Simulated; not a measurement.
Consider the substitution at a C–C bond: `O/C=C(/O)[CH2][AlH2]` + NH₃ → `N/C(O)=C\O` + `[CH3][AlH2]`.

Calculated with an electronic-structure code (gas phase, PBE0-D4/def2-TZVP geometries, no zero-point term in ΔE). CCSD(T)/CBS is the MP2 limit (def2-TZVPP, def2-QZVPP) plus CCSD(T) − MP2 in def2-TZVPP, frozen cores. This one scheme is used for every species. Double bonds are as drawn, so ΔE can hold a change between cis and trans. DFT in def2-TZVPP. HSE06 is defined as in plane-wave codes. Each species was taken in one conformer, which may not be the lowest.

| level | ΔE (kJ/mol) | difference from CCSD(T)/CBS |
| --- | --- | --- |
| LDA (SPW92) | 34.0 | 13.3 |
| r2SCAN-D4 | 31.3 | 10.6 |
| B97M-V | 26.9 | 6.2 |
| r2SCAN0-D4 | 28.4 | 7.7 |
| HSE06-D4 | 25.1 | 4.4 |
| CAM-B3LYP-D4 | 8.6 | -12.1 |
| B2PLYP | 11.1 | -9.6 |
| PBE-QIDH | 24.1 | 3.4 |
| r2SCANh | 28.5 | 7.8 |
| RPA@PBE/def2-TZVPP | 20.5 | -0.2 |
| MP2/def2-SVP | 9.2 | -11.5 |
| CCSD(T)/def2-SVP | 3.4 | -17.3 |
| HF/def2-TZVPP | -12.6 | -33.3 |
| CCSD(T)/def2-TZVPP | 19.8 | -0.9 |
| HF/CBS(def2) | -12.4 | -33.1 |
| MP2/CBS(def2) | 28.2 | 7.5 |
| CCSD(T)/CBS | 20.7 | 0 |

Largest T1 diagnostic among the species: 0.013.

Leaving LDA and LC-ωPBE aside and taking each functional with its dispersion term where it has one, the values spread over 22.7 kJ/mol, from CAM-B3LYP-D4 to r2SCAN-D4. LDA lies +13.9 kJ/mol from PBE without D4. The D4 term adds +10.0 kJ/mol with B3LYP and +5.4 kJ/mol with PBE0; it sums over pairs of atoms, weighted by their polarisabilities, and B3LYP, whose exchange is more repulsive, gets the larger term.

B3LYP here is the variant with VWN-RPA as its local correlation; programs differ in this.

CCSD(T)/CBS has its own doubt, a few kJ/mol and more with outer-core shells, so smaller differences from it don't rank the levels.

Wall times of runs on species here (4 to 13 atoms): HSE06-D4/def2-TZVPP single point, 1.6 s on 2 threads; B3LYP-D4/def2-TZVPP single point (4 runs), 0.83 to 5.5 s each on 2 to 4 threads; PBE0-D4/def2-TZVP relaxation (4 runs), 2.4 to 42 s each on 2 to 4 threads; CCSD(T)/def2-QZVPP single point (2 runs), 10 s to 6.2 min each on 2 threads. They ran on various AMD EPYC and Arm Neoverse processors (where recorded). Some hosts were shared, so the times are rough. The program was a development build.
